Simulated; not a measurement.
Polarisabilities and homonuclear dispersion coefficients (atomic units). Level of theory: non-relativistic Kohn-Sham, PBE, spin-polarised, spherical densities, point nucleus; open shells are filled with parallel spins first (spin-orbit coupling, left out, can overturn this in heavy ions) (a radial shooting solver on a logarithmic mesh with Libxc functionals). Response by self-consistent Sternheimer equations with the Hartree and adiabatic LDA kernel. For heavy and open-shell atoms this level of theory can miss by tens of per cent. "Uncoupled" leaves out the induced potential. Quadrupole and octupole values are given only where no p, d or f shell is open.

| species | configuration | alpha1 (bohr^3) | alpha1, uncoupled | C6 | recommended alpha1 |
|---|---|---|---|---|---|
| Ru | [Kr] 4d7 5s1 | 67.54 | 109.9 | 629.3 | 72 +/- 10 |
| Ru+ | [Kr] 4d7 | 15.76 | 23.58 | 99.02 | - |
| Ru2+ | [Kr] 4d6 | 8.060 | 11.70 | 42.87 | - |
| Ru3+ | [Kr] 4d5 | 4.915 | 7.074 | 22.42 | - |
| Ru4+ | [Kr] 4d4 | 3.394 | 4.955 | 13.38 | - |
| Ru5+ | [Kr] 4d3 | 2.486 | 3.703 | 8.498 | - |
| Ru6+ | [Kr] 4d2 | 1.899 | 2.895 | 5.635 | - |

Recommended values: Schwerdtfeger and Nagle, table of static dipole polarisabilities (2023 update), measured or computed.

Beside tabulated values, note that relativity, absent from the non-relativistic runs, is large for the heavy elements.

Run times: 7 timed runs behind this needed 1.9 to 2.3 s of wall time each (median 2.1 s), on one thread (processor not recorded).
